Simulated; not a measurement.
Compare A (`B[SiH](S)[SiH2]C`) with its isomer B (`BC[SiH2]S[SiH3]`).

Isolated molecules relaxed with PBE0-D4/def2-TZVP; ΔE leaves out vibrations. CCSD(T)/CBS is the MP2 limit (def2-TZVPP, def2-QZVPP) plus CCSD(T) − MP2 in def2-TZVPP, frozen cores. DFT in def2-TZVPP. B3LYP here is the variant with VWN-RPA as its local correlation; programs differ in this. Each species was taken in one conformer, which may not be the lowest.

A:

```xyz
14

B     1.997    0.864    0.911
Si    0.803    1.047   -0.666
S     1.313   -0.212   -2.346
Si   -1.340    0.433    0.113
C    -1.425   -1.427    0.331
H     2.530   -0.176    1.167
H     2.106    1.758    1.698
H     0.738    2.420   -1.238
H     1.590   -1.286   -1.587
H    -2.336    0.886   -0.898
H    -1.648    1.124    1.399
H    -2.427   -1.736    0.636
H    -0.718   -1.767    1.091
H    -1.185   -1.928   -0.610
```

B:

```xyz
14

B    -1.209   -0.784   -1.046
C     0.132   -1.493   -0.717
Si    1.301   -0.027   -0.674
S     0.140    1.768   -0.400
Si   -0.365    1.476    1.659
H    -2.016   -0.561   -0.190
H    -1.470   -0.475   -2.173
H     0.499   -2.147   -1.513
H     0.160   -2.008    0.245
H     2.320   -0.144    0.402
H     1.964    0.165   -1.986
H    -1.755    1.948    1.864
H    -0.259    0.035    2.002
H     0.559    2.247    2.528
```

Question: Which isomer does CCSD(T)/CBS put lower? Give the gap. (Best estimate.)

Answer: The calculation gave: B, by 100.1 kJ/mol.

Question: Give E(B) − E(A) in kJ/mol with MP2/def2-TZVPP, B3LYP, PBE-D4, CCSD/def2-TZVPP, B2PLYP, HF/def2-TZVPP, PBE0-D4. (An estimate is asked.)

Answer: the program gave: MP2/def2-TZVPP -114.1, B3LYP -85.9, PBE-D4 -83.5, CCSD/def2-TZVPP -96.0, B2PLYP -96.5, HF/def2-TZVPP -96.8, PBE0-D4 -90.4. None reverses the order clearly.

Largest T1 diagnostic: 0.013.

The D4 term adds −7.6 kJ/mol with B3LYP and −3.5 kJ/mol with PBE0; it sums over pairs of atoms, weighted by their polarisabilities, and B3LYP, whose exchange is more repulsive, gets the larger term. From PBE to PBE0 (25 % exact exchange), in def2-TZVPP and without D4, E(B) − E(A) moves by −7.9 kJ/mol.

Wall-clock times of runs on species here (14 atoms): PBE-D4/def2-TZVPP single point (2 runs), 4.2 to 4.3 s each; PBE0-D4/def2-TZVPP single point (2 runs), 5.5 to 6 s each; MP2/def2-QZVPP single point (2 runs), 44 to 49 s each; PBE0-D4/def2-TZVP relaxation (2 runs), 64 s to 1.8 min each; CCSD(T)/def2-TZVPP single point (2 runs), 17 to 19 min each. They ran on 4 threads of Arm Neoverse V1. The hosts were shared, so the times are rough. The program was a development build.
